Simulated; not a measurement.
Isoelectronic series with 14 electrons, each ion in its NIST ground configuration. Method: Dirac Kohn-Sham, LDA (Slater exchange, Perdew-Wang correlation), spin-unpolarised, spherical densities, finite nucleus; open shells are shared between the two j in proportion to 2j + 1; Fermi nuclear charge, rms radius of each element as measured or else 0.836 A^(1/3) + 0.57 fm; computed with a radial shooting solver on a logarithmic mesh with Libxc functionals. Total energies (hartree) and mean radii <r> (bohr):

| ion | configuration | E (hartree) | 3p3/2 | 3p1/2 | 3s1/2 | 2p3/2 |
|---|---|---|---|---|---|---|
| Si | [Ne] 3s2 3p2 | -288.82177 | 2.797 | 2.787 | 2.158 | 0.5395 |
| Ti8+ | [Ne] 3s2 3p2 | -828.82391 | 0.9153 | 0.9105 | 0.8984 | 0.2888 |
| Zn16+ | [Ne] 3s2 3p2 | -1662.25611 | 0.5697 | 0.5644 | 0.5769 | 0.1971 |
| Sr24+ | [Ne] 3s2 3p2 | -2797.03026 | 0.4147 | 0.4085 | 0.4241 | 0.1494 |
| Pd32+ | [Ne] 3s2 3p2 | -4244.82388 | 0.3258 | 0.3186 | 0.3338 | 0.1201 |
| Sm48+ | [Ne] 3s2 3p2 | -8148.2710 | 0.2271 | 0.2176 | 0.2306 | 0.08590 |
| Yb56+ | [Ne] 3s2 3p2 | -10653.0399 | 0.1967 | 0.1860 | 0.1979 | 0.07501 |
| Pt64+ | [Ne] 3s2 3p2 | -13573.1919 | 0.1731 | 0.1611 | 0.1720 | 0.06645 |
| Rn72+ | [Ne] 3s2 3p2 | -16958.7782 | 0.1543 | 0.1407 | 0.1508 | 0.05953 |
| Pu80+ | [Ne] 3s2 3p2 | -20879.4360 | 0.1388 | 0.1236 | 0.1331 | 0.05381 |
| No88+ | [Ne] 3s2 3p2 | -25435.8813 | 0.1259 | 0.1088 | 0.1177 | 0.04899 |
| Ds96+ | [Ne] 3s2 3p2 | -30772.0489 | 0.1149 | 0.09565 | 0.1041 | 0.04488 |

Estimate the row of Xe40+ ([Ne] 3s2 3p2).

Answer. E (hartree) -6021.52905; 3p3/2 0.2679; 3p1/2 0.2596; 3s1/2 0.2738; 2p3/2 0.1003.

Time and hardware: 13 timed runs behind this took 0.08 to 0.09 s of wall time each (median 0.08 s), on one thread (processor not recorded).
